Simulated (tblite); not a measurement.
Question: Give a GFN2-xTB geometry of `C[SiH2]OC/C=C/CC#N`.

Answer: 
```xyz
20
C6H11NOSi angstrom
C      3.743    0.871    0.715
Si     2.811   -0.660    0.126
O      1.289   -0.118   -0.034
C      0.154   -0.826   -0.442
C     -1.032    0.087   -0.422
C     -2.159   -0.164    0.220
C     -3.340    0.766    0.232
C     -4.497    0.103   -0.321
N     -5.403   -0.436   -0.761
H      3.695    1.677   -0.010
H      4.788    0.627    0.870
H      3.348    1.248    1.653
H      3.323   -1.160   -1.158
H      2.873   -1.761    1.096
H      0.308   -1.203   -1.463
H     -0.011   -1.689    0.215
H     -0.890    1.015   -0.959
H     -2.291   -1.090    0.764
H     -3.135    1.664   -0.356
H     -3.579    1.061    1.260
```

Orientation and origin are arbitrary. Atoms count from 1 in this order. Si2 (oxygen-bound silicon) is distorted tetrahedral (angles from 102.9° to 112.4°). Of the pairs four or more bonds apart, H17···H19 is among the closest relative to their van der Waals radii: 2.41 Å, 101 % of the sum of Bondi's values. O3 (silyl ether oxygen) is bent (angle 128.4°). The C–C distances run from 1.321 Å (C5=C6, drawn double) to 1.503 Å (C6–C7, drawn single), a spread of 0.182 Å.

Bonds between heavy atoms (Å): C1–Si2 1.887, Si2–O3 1.623, O3–C4 1.399, C4–C5 1.496, C5=C6 1.321, C6–C7 1.503, C7–C8 1.443, C8≡N9 1.143.

Structure optimised with GFN2-xTB, isolated species.

Point group: C1 (no symmetry element, even within 0.4 Å). Its GFN2-xTB frequencies are all real (lowest 18 cm⁻¹). One conformer, not necessarily the lowest (C1–Si2–O3–C4 180°, Si2–O3–C4–C5 179°, O3–C4–C5–C6 -126°, C5–C6–C7–C8 120°). 3 starts were optimised and ended at 0.00, 0.85 and 1.21 kcal/mol (GFN2-xTB); the lowest of these is shown.

The run took 0.38 s on one thread, AMD EPYC 9B45 (x86_64), shared host with 96 logical CPUs at a one-minute load of 18. This is the geometry optimisation.

These are computed values.
